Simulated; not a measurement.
The numbers below are computed, except where a source is named.
The rutherfordium ion Rf2+, configuration [Rn] 5f14 7s2 (the NIST ground configuration). Code: a radial shooting solver on a logarithmic mesh with Libxc functionals. Model: scalar-relativistic Kohn-Sham, LB94 model potential, spin-polarised, spherical densities, finite nucleus; Fermi nuclear charge, rms radius 5.95 fm (estimated from 0.836 A^(1/3) + 0.57 fm). Some entries of the table are withheld. Estimate them.

orbital,occ.,eigenvalue (eV),<r> (bohr)
1s,2,-158140.5,0.01122
2s,2,-31120.84,0.04704
2p,6,(1),(2)
3s,2,-8180.639,0.1220
3p,6,(3),0.1293
3d,10,-5142.012,(4)
4s,2,-2250.038,0.2615
4p,6,-1673.762,0.2875
4d,10,-1194.678,0.2966
4f,14,-722.5502,0.2844
5s,2,-551.7598,0.5233
5p,6,-362.9644,0.5990
5d,10,-195.8388,0.6881
6s,2,-104.3743,1.132
6p,6,(5),1.427
5f,14,-43.9323,0.9314
7s,2,-25.7349,2.722

Answer. 
(1) 2p eigenvalue (eV): -24529.18
(2) 2p <r> (bohr): 0.04569
(3) 3p eigenvalue (eV): -6400.545
(4) 3d <r> (bohr): 0.1185
(5) 6p eigenvalue (eV): -59.3999

The calculation behind this needed 0.45 s of wall time on one thread (processor not recorded).
